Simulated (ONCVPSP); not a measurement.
**How hard is this Md ONCV potential?**

```
Element                 : Md
Generator               : ONCVPSP 4.0.1
Type                    : optimised norm-conserving Vanderbilt (ONCV)
Functional              : LDA (Perdew-Wang 92)
Relativity              : non-relativistic
Frozen core             : [Xe] 4f14 5d10 5f12
Valence charge          : 11
Reference configuration : 6s2 6p6 6d1 7s2
Partial waves           : 6s+7s: rc 2.05 bohr, ncon 4, nbas 8, qcut 5.7 1/bohr, 2 projectors; 6p: rc 1.85 bohr, ncon 5, nbas 10, qcut 5.3 1/bohr, 3 projectors, debl 0.8 Ha; 6d: rc 3.65 bohr, ncon 4, nbas 9, qcut 4.5 1/bohr, 1 projector
Local potential         : polynomial inside 1.55 bohr (lpopt 2, dvloc0 0 Ha)
Core correction         : polynomial model core, fcfact 0.65
```

In the p channel the program set the typed energies aside and used -0.971, 0.250, 1.050 Ha.

Q: For each optimised wave give the share of its norm inside rc, the residual kinetic energy above qcut (Ha) and the cutoffs (Ha) for errors of 10, 1, 0.1 and 0.01 mHa per electron.

A:

```json
{"wave": "6s", "norm inside rc": "0.886", "residual KE": "1.2e-05", "10 mHa": "9.6", "1 mHa": "12.3", "0.1 mHa": "14.3", "0.01 mHa": "17.7"}
{"wave": "7s", "norm inside rc": "0.043", "residual KE": "4.7e-06", "10 mHa": "7.2", "1 mHa": "10.8", "0.1 mHa": "13.4", "0.01 mHa": "15.7"}
{"wave": "6p", "norm inside rc": "0.672", "residual KE": "1.6e-03", "10 mHa": "10.3", "1 mHa": "17.4", "0.1 mHa": "86.8", "0.01 mHa": "101.1"}
{"wave": "p projector 2", "norm inside rc": "0.103", "residual KE": "7.1e-04", "10 mHa": "8.3", "1 mHa": "13.5", "0.1 mHa": "26.3", "0.01 mHa": "79.1"}
{"wave": "p projector 3", "norm inside rc": "0.069", "residual KE": "1.0e-03", "10 mHa": "8.9", "1 mHa": "14.0", "0.1 mHa": "27.4", "0.01 mHa": "71.9"}
{"wave": "6d", "norm inside rc": "0.808", "residual KE": "4.3e-08", "10 mHa": "4.6", "1 mHa": "6.2", "0.1 mHa": "7.3", "0.01 mHa": "8.3"}
```

The occupied waves need 17 Ha and 87 Ha for 1 and 0.1 mHa.

Cost: the ONCVPSP run behind this took 9 s on one thread (processor not recorded).
